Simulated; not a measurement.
Ra9+, configuration [Xe] 4f14 5d10 6s1.

All-electron calculation, scalar-relativistic Kohn-Sham, PBEsol, spin-polarised, spherical densities, point nucleus; open shells are filled with parallel spins first (spin-orbit coupling, left out, can overturn this in heavy ions). Program: a radial shooting solver on a logarithmic mesh with Libxc functionals.

Energy parts (hartree):
| part | energy |
|---|---|
| total | -24949.0839 |
| kinetic | 28867.3813 |
| electron-nucleus | -62444.4066 |
| Hartree | 9054.2217 |
| exchange-correlation | -426.2803 |

Orbitals (lengths in bohr, moments of r in powers of bohr; r(max) is where P^2 peaks):
1s up: occ. 1; eigenvalue (hartree) -3833.964; <r^4> 2.468e-07; r(max) 0.008773; <1/r> 113.8
1s down: occ. 1; eigenvalue (hartree) -3833.962; <r^4> 2.468e-07; r(max) 0.008773; <1/r> 113.8
2s up: occ. 1; eigenvalue (hartree) -708.0879; <r^4> 0.00003454; r(max) 0.05163; <1/r> 26.77
2s down: occ. 1; eigenvalue (hartree) -708.0865; <r^4> 0.00003454; r(max) 0.05163; <1/r> 26.77
2p up: occ. 3; eigenvalue (hartree) -597.0774; <r^4> 0.00003025; r(max) 0.04364; <1/r> 22.83
2p down: occ. 3; eigenvalue (hartree) -597.0760; <r^4> 0.00003025; r(max) 0.04364; <1/r> 22.83
3s up: occ. 1; eigenvalue (hartree) -178.8326; <r^4> 0.001225; r(max) 0.1458; <1/r> 9.893
3s down: occ. 1; eigenvalue (hartree) -178.8311; <r^4> 0.001225; r(max) 0.1458; <1/r> 9.893
3p up: occ. 3; eigenvalue (hartree) -147.6632; <r^4> 0.001421; r(max) 0.1476; <1/r> 8.772
3p down: occ. 3; eigenvalue (hartree) -147.6616; <r^4> 0.001421; r(max) 0.1476; <1/r> 8.772
3d up: occ. 5; eigenvalue (hartree) -118.8247; <r^4> 0.001092; r(max) 0.1204; <1/r> 8.180
3d down: occ. 5; eigenvalue (hartree) -118.8232; <r^4> 0.001092; r(max) 0.1204; <1/r> 8.180
4s up: occ. 1; eigenvalue (hartree) -47.05063; <r^4> 0.02547; r(max) 0.3258; <1/r> 4.298
4s down: occ. 1; eigenvalue (hartree) -47.04822; <r^4> 0.02547; r(max) 0.3258; <1/r> 4.298
4p up: occ. 3; eigenvalue (hartree) -36.85356; <r^4> 0.03484; r(max) 0.3463; <1/r> 3.816
4p down: occ. 3; eigenvalue (hartree) -36.85086; <r^4> 0.03483; r(max) 0.3463; <1/r> 3.816
4d up: occ. 5; eigenvalue (hartree) -25.98786; <r^4> 0.04471; r(max) 0.3502; <1/r> 3.445
4d down: occ. 5; eigenvalue (hartree) -25.98483; <r^4> 0.04470; r(max) 0.3502; <1/r> 3.445
4f up: occ. 7; eigenvalue (hartree) -14.24206; <r^4> 0.05705; r(max) 0.3077; <1/r> 3.090
4f down: occ. 7; eigenvalue (hartree) -14.23890; <r^4> 0.05701; r(max) 0.3077; <1/r> 3.090
5s up: occ. 1; eigenvalue (hartree) -13.07293; <r^4> 0.4953; r(max) 0.6872; <1/r> 1.901
5s down: occ. 1; eigenvalue (hartree) -13.06675; <r^4> 0.4938; r(max) 0.6873; <1/r> 1.901
5p up: occ. 3; eigenvalue (hartree) -10.00509; <r^4> 0.8108; r(max) 0.7632; <1/r> 1.646
5p down: occ. 3; eigenvalue (hartree) -9.99613; <r^4> 0.8048; r(max) 0.7631; <1/r> 1.648
5d up: occ. 5; eigenvalue (hartree) -6.62879; <r^4> 1.676; r(max) 0.8746; <1/r> 1.355
5d down: occ. 5; eigenvalue (hartree) -6.61005; <r^4> 1.648; r(max) 0.8733; <1/r> 1.360
6s up: occ. 1; eigenvalue (hartree) -5.01396; <r^4> 8.419; r(max) 1.433; <1/r> 0.8828
6s down: occ. 0; eigenvalue (hartree) -4.95762; <r^4> 8.415; r(max) 1.430; <1/r> 0.8843

The highest occupied level is 6s up at -136.44 eV. Spin moment in Bohr magnetons: 1.

Timing: the run behind this needed 0.43 s of wall time on one thread (processor not recorded).
